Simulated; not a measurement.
Cartesian coordinates (Å):
```xyz
10

Si     1.4118    -0.6872    -1.0963
C      0.1583    -0.0773    -0.1229
C     -1.2916     0.0944     0.1255
C     -0.2682     0.6649     1.0857
H      1.1374    -1.4443    -2.3457
H      2.8430    -0.4932    -0.7452
H     -1.8690    -0.7773     0.4448
H     -1.8470     0.7894    -0.5097
H     -0.1264     1.7487     1.1047
H     -0.1483     0.1819     2.0591
```
Charge 0, multiplicity 1.

All values below come from frozen-core CCSD(T)/cc-pVTZ // PBE-D3(BJ)/def2-TZVP. The restricted HF reference is unstable towards unrestricted orbitals.

HF energy: -405.96650 Ha
MP2 correlation energy: -0.62109 Ha

Estimate the CCSD correlation energy, the (T) correction, the total energy and the T1 diagnostic.


| Property | Result |
|---|---|
| CCSD correlation energy | -0.65817 Ha |
| (T) correction | -0.03160 Ha |
| CCSD(T) total energy | -406.65628 Ha |
| T1 diagnostic | 0.012 |
